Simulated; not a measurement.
Born–Oppenheimer molecular dynamics of ClGaH₆Si (9 atoms, charge 0, multiplicity 1). It starts at the highest image of a converged band, a first-order saddle point between two minima.

Theory: RKS BLYP/def2-SVP.

```
ensemble                      : NVE (velocity Verlet)
time step                     : 0.5 fs
steps asked                   : 200
starting velocities drawn for : 300 K
seed                          : 4995
```

Frames 2.5 fs apart, positions in Å, forces in eV/Å.

Velocities at 70.0 fs (Å/ps):

```
Ga -0.01 -3.12 -1.84
Cl 0.56 2.50 5.42
H -11.23 0.90 7.96
H 6.02 -1.36 5.93
Si 0.59 2.47 -2.87
H -18.61 15.10 -1.24
H -22.97 11.35 -15.91
H 16.98 3.08 -12.40
H -5.72 30.15 32.36
```

```xyz
9
Properties=species:S:1:pos:R:3:forces:R:3 time_fs=70.0 energy_less_start_eV=-0.082 T=391
Ga -0.115 -0.355 -0.113 -0.18 -0.43 -0.48
Cl 0.329 0.602 2.584 -0.02 0.01 0.72
H 1.222 0.366 -0.570 -0.03 0.07 0.10
H -1.542 0.156 -0.604 0.07 0.16 0.22
Si 0.106 -2.601 0.828 0.45 -0.32 1.00
H -0.874 -3.744 0.975 -0.14 0.19 -0.49
H 1.468 -3.253 0.615 -0.25 0.15 -0.09
H 0.151 -2.168 2.300 0.11 -0.26 -0.18
H 0.253 -0.354 3.516 -0.01 0.44 -0.80
9
Properties=species:S:1:pos:R:3:forces:R:3 time_fs=72.5 energy_less_start_eV=-0.102 T=413
Ga -0.115 -0.363 -0.117 -0.27 -0.55 -0.33
Cl 0.331 0.609 2.599 0.03 0.39 0.38
H 1.196 0.372 -0.548 0.25 0.21 0.01
H -1.527 0.158 -0.583 -0.15 0.23 0.13
Si 0.107 -2.595 0.821 -0.44 -0.04 0.79
H -0.924 -3.700 0.958 -0.02 0.21 -0.45
H 1.411 -3.225 0.571 0.55 -0.33 -0.25
H 0.196 -2.167 2.266 0.10 -0.18 0.15
H 0.238 -0.268 3.575 -0.05 0.05 -0.42
9
Properties=species:S:1:pos:R:3:forces:R:3 time_fs=75.0 energy_less_start_eV=-0.113 T=426
Ga -0.115 -0.372 -0.123 -0.26 -0.49 -0.25
Cl 0.332 0.616 2.613 0.13 1.01 -0.38
H 1.183 0.390 -0.525 0.31 0.24 -0.03
H -1.520 0.173 -0.554 -0.25 0.24 0.07
Si 0.108 -2.589 0.817 -0.71 0.09 0.49
H -0.974 -3.644 0.913 0.04 0.15 -0.36
H 1.384 -3.215 0.512 0.78 -0.54 -0.34
H 0.248 -2.178 2.242 0.09 -0.12 0.43
H 0.220 -0.180 3.611 -0.14 -0.59 0.37
9
Properties=species:S:1:pos:R:3:forces:R:3 time_fs=77.5 energy_less_start_eV=-0.188 T=508
Ga -0.116 -0.381 -0.128 -0.16 -0.14 -0.25
Cl 0.334 0.624 2.627 0.14 0.86 -0.27
H 1.188 0.421 -0.504 0.12 0.10 -0.01
H -1.527 0.202 -0.522 -0.14 0.16 0.05
Si 0.108 -2.583 0.814 0.04 -0.12 0.24
H -1.023 -3.579 0.848 0.05 0.03 -0.23
H 1.398 -3.235 0.435 0.06 -0.25 -0.15
H 0.305 -2.195 2.241 0.04 -0.18 0.34
H 0.194 -0.123 3.664 -0.14 -0.47 0.28
9
Properties=species:S:1:pos:R:3:forces:R:3 time_fs=80.0 energy_less_start_eV=-0.205 T=527
Ga -0.117 -0.390 -0.133 -0.08 0.36 -0.25
Cl 0.336 0.634 2.641 0.02 0.24 0.54
H 1.200 0.459 -0.483 -0.16 -0.09 0.02
H -1.541 0.241 -0.486 0.09 0.01 0.05
Si 0.107 -2.578 0.811 0.84 -0.39 0.15
H -1.069 -3.512 0.768 0.06 -0.06 -0.08
H 1.416 -3.268 0.349 -0.68 0.12 0.13
H 0.364 -2.224 2.260 -0.08 -0.31 -0.03
H 0.160 -0.092 3.730 -0.02 0.12 -0.52
9
Properties=species:S:1:pos:R:3:forces:R:3 time_fs=82.5 energy_less_start_eV=-0.177 T=496
Ga -0.117 -0.399 -0.139 -0.05 0.79 -0.18
Cl 0.338 0.645 2.656 -0.03 0.04 0.76
H 1.203 0.490 -0.461 -0.31 -0.23 0.01
H -1.551 0.281 -0.447 0.26 -0.13 0.03
Si 0.109 -2.573 0.808 1.04 -0.58 0.09
H -1.111 -3.448 0.683 0.13 -0.08 0.08
H 1.396 -3.296 0.270 -0.88 0.27 0.28
H 0.418 -2.272 2.277 -0.20 -0.36 -0.32
H 0.126 -0.056 3.768 0.04 0.27 -0.75
9
Properties=species:S:1:pos:R:3:forces:R:3 time_fs=85.0 energy_less_start_eV=-0.201 T=523
Ga -0.118 -0.406 -0.145 -0.05 1.03 -0.02
Cl 0.339 0.656 2.672 0.09 0.39 0.11
H 1.188 0.509 -0.439 -0.26 -0.24 -0.05
H -1.545 0.313 -0.407 0.27 -0.21 -0.02
Si 0.112 -2.569 0.806 0.61 -0.62 -0.05
H -1.144 -3.389 0.603 0.22 -0.06 0.23
H 1.326 -3.309 0.206 -0.53 0.14 0.21
H 0.461 -2.340 2.276 -0.27 -0.30 -0.32
H 0.092 -0.006 3.766 -0.08 -0.13 -0.09
9
Properties=species:S:1:pos:R:3:forces:R:3 time_fs=87.5 energy_less_start_eV=-0.188 T=508
Ga -0.119 -0.414 -0.151 -0.05 1.03 0.20
Cl 0.341 0.667 2.688 0.28 0.73 -0.59
H 1.158 0.515 -0.421 -0.04 -0.12 -0.15
H -1.524 0.332 -0.368 0.10 -0.21 -0.09
Si 0.117 -2.567 0.803 -0.22 -0.43 -0.20
H -1.165 -3.333 0.537 0.21 -0.07 0.36
H 1.226 -3.315 0.155 0.22 -0.24 -0.10
H 0.488 -2.425 2.258 -0.23 -0.18 -0.04
H 0.053 0.036 3.759 -0.26 -0.52 0.60
9
Properties=species:S:1:pos:R:3:forces:R:3 time_fs=90.0 energy_less_start_eV=-0.144 T=459
Ga -0.120 -0.420 -0.157 0.00 0.91 0.43
Cl 0.344 0.679 2.703 0.15 0.38 -0.10
H 1.126 0.513 -0.411 0.25 0.04 -0.24
H -1.498 0.340 -0.334 -0.18 -0.14 -0.17
Si 0.121 -2.566 0.800 -0.73 -0.28 -0.38
H -1.175 -3.283 0.493 0.07 -0.13 0.43
H 1.138 -3.334 0.097 0.71 -0.50 -0.35
H 0.501 -2.521 2.237 -0.14 -0.08 0.27
H 0.000 0.050 3.781 -0.13 -0.21 0.11
9
Properties=species:S:1:pos:R:3:forces:R:3 time_fs=92.5 energy_less_start_eV=-0.113 T=425
Ga -0.121 -0.425 -0.162 0.13 0.87 0.57
Cl 0.347 0.693 2.718 -0.13 -0.12 0.64
H 1.109 0.514 -0.416 0.38 0.11 -0.29
H -1.482 0.339 -0.311 -0.38 -0.08 -0.21
Si 0.124 -2.565 0.796 -0.38 -0.62 -0.66
H -1.180 -3.240 0.473 -0.12 -0.20 0.43
H 1.089 -3.381 0.021 0.44 -0.20 -0.09
H 0.506 -2.622 2.232 -0.08 -0.01 0.26
H -0.060 0.053 3.809 0.15 0.25 -0.65
9
Properties=species:S:1:pos:R:3:forces:R:3 time_fs=95.0 energy_less_start_eV=-0.099 T=410
Ga -0.121 -0.430 -0.167 0.28 1.06 0.59
Cl 0.349 0.706 2.734 -0.15 -0.13 0.57
H 1.112 0.519 -0.437 0.24 0.00 -0.27
H -1.488 0.333 -0.299 -0.35 -0.12 -0.21
Si 0.126 -2.566 0.791 0.17 -1.24 -0.78
H -1.192 -3.209 0.480 -0.20 -0.22 0.38
H 1.064 -3.438 -0.059 -0.07 0.31 0.39
H 0.506 -2.723 2.240 -0.09 0.11 -0.07
H -0.112 0.068 3.802 0.17 0.24 -0.60
9
Properties=species:S:1:pos:R:3:forces:R:3 time_fs=97.5 energy_less_start_eV=-0.084 T=393
Ga -0.122 -0.434 -0.171 0.35 1.36 0.51
Cl 0.351 0.718 2.751 0.18 0.30 -0.20
H 1.129 0.525 -0.474 -0.03 -0.19 -0.20
H -1.514 0.320 -0.300 -0.13 -0.22 -0.18
Si 0.128 -2.569 0.784 0.27 -1.71 -0.65
H -1.216 -3.191 0.509 -0.11 -0.16 0.31
H 1.037 -3.478 -0.118 -0.29 0.57 0.63
H 0.501 -2.817 2.244 -0.07 0.26 -0.37
H -0.156 0.095 3.763 -0.17 -0.21 0.16
```

Of the whole run (100 fs, mean temperature of the second half 490 K): The conserved energy stayed within 0.075 meV per atom of its start (net change 0.05 meV per atom), so the integration is sound. The kinetic energy rose, since the run started high on the potential surface and went downhill. It ends in pieces (ClH + GaH5Si), so much of that is their flight and rotation, not heat. A run of 0.1 ps of so small a system gives no equilibrium averages. The orbitals stay closed-shell, which can raise the energy where a bond breaks towards radicals; this wasn't checked here.

The run took 3.9 min on 2 threads of Intel(R) Xeon(R) Platinum 8488C (Sapphire Rapids), with other jobs on the host, peak memory 0.15 GiB.
